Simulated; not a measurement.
A nudged elastic band was laid between two geometries of CH₆S₂Si (10 atoms, charge 0, multiplicity 1).

All numbers below come from an electronic-structure code, RKS PBE0-D4/def2-SVP.

```yaml
movable_images: 7
climbing_image: yes
spring: 5.0 eV/Å²
optimiser: quadratic models (default)
start_path: through a guess of the saddle point
force_threshold: 0.05 eV/Å
iteration_limit: 60
end_points: relaxed
```

First end point:

```xyz
10
Properties=species:S:1:pos:R:3
Si -1.137 1.123 -0.435
S -0.066 0.499 1.328
C 0.617 -1.088 0.745
S 1.458 -1.072 -0.858
H -1.898 -0.029 -1.003
H -2.077 2.163 0.077
H -0.271 1.728 -1.486
H 1.292 -1.434 1.540
H -0.188 -1.830 0.638
H 2.355 -0.111 -0.542
```

Last end point:

```xyz
10
Properties=species:S:1:pos:R:3
Si -1.212 1.172 -0.393
S -0.227 0.548 1.422
C 0.719 -0.871 0.795
S 1.886 -0.357 -0.505
H -1.689 -0.036 -1.131
H -2.373 1.980 0.082
H -0.367 2.011 -1.287
H 1.252 -1.279 1.666
H 0.035 -1.639 0.405
H 2.059 -1.582 -1.051
```

**Question.** Which bonds break or form, and what moves?

**Answer.** No bond is made or broken. The dihedral H8–C3–S4–H10 goes from -65 to 83°.

**Question.** Give the energies along the band, and the barrier.

**Answer.** The run converged. The highest image is number 5 of 0 to 8, 0.188 eV above the first end and 0.088 eV above the last; the last end lies 0.101 eV above the first. A vibrational analysis at the climbing image gives one clearly imaginary mode, 238i cm⁻¹: a first-order saddle point.

```json
{"image": "0", "path coordinate (Å)": "0.00", "energy (eV)": "0.000", "dihedral H8–C3–S4–H10 (°)": "-65"}
{"image": "1", "path coordinate (Å)": "0.44", "energy (eV)": "0.010", "dihedral H8–C3–S4–H10 (°)": "-64"}
{"image": "2", "path coordinate (Å)": "0.88", "energy (eV)": "0.031", "dihedral H8–C3–S4–H10 (°)": "-57"}
{"image": "3", "path coordinate (Å)": "1.31", "energy (eV)": "0.074", "dihedral H8–C3–S4–H10 (°)": "-41"}
{"image": "4", "path coordinate (Å)": "1.75", "energy (eV)": "0.148", "dihedral H8–C3–S4–H10 (°)": "-15"}
{"image": "5", "path coordinate (Å)": "2.19", "energy (eV)": "0.188", "dihedral H8–C3–S4–H10 (°)": "13"}
{"image": "6", "path coordinate (Å)": "2.77", "energy (eV)": "0.145", "dihedral H8–C3–S4–H10 (°)": "48"}
{"image": "7", "path coordinate (Å)": "3.34", "energy (eV)": "0.111", "dihedral H8–C3–S4–H10 (°)": "69"}
{"image": "8", "path coordinate (Å)": "3.92", "energy (eV)": "0.101", "dihedral H8–C3–S4–H10 (°)": "83"}
```

**Question.** What is the geometry of the highest image?

**Answer.** 
```xyz
10
Properties=species:S:1:pos:R:3
Si -1.378 1.149 -0.374
S -0.104 0.615 1.270
C 0.692 -0.878 0.590
S 1.911 -0.548 -0.729
H -2.222 -0.021 -0.768
H -2.228 2.261 0.136
H -0.606 1.604 -1.568
H 1.198 -1.352 1.441
H -0.080 -1.570 0.225
H 2.899 -1.312 -0.219
```

**Question.** What are the harmonic wavenumbers there?

**Answer.** 238i, 60, 111, 169, 280, 508, 615, 628, 669, 747, 803, 906, 920, 954, 968, 1146, 1220, 1423, 2222, 2235, 2260, 2719, 3099, 3182 cm⁻¹.

The run took 52 s on 2 threads of AMD EPYC 9R45 96-Core Processor (Zen 5), on a shared host, peak memory 0.24 GiB.
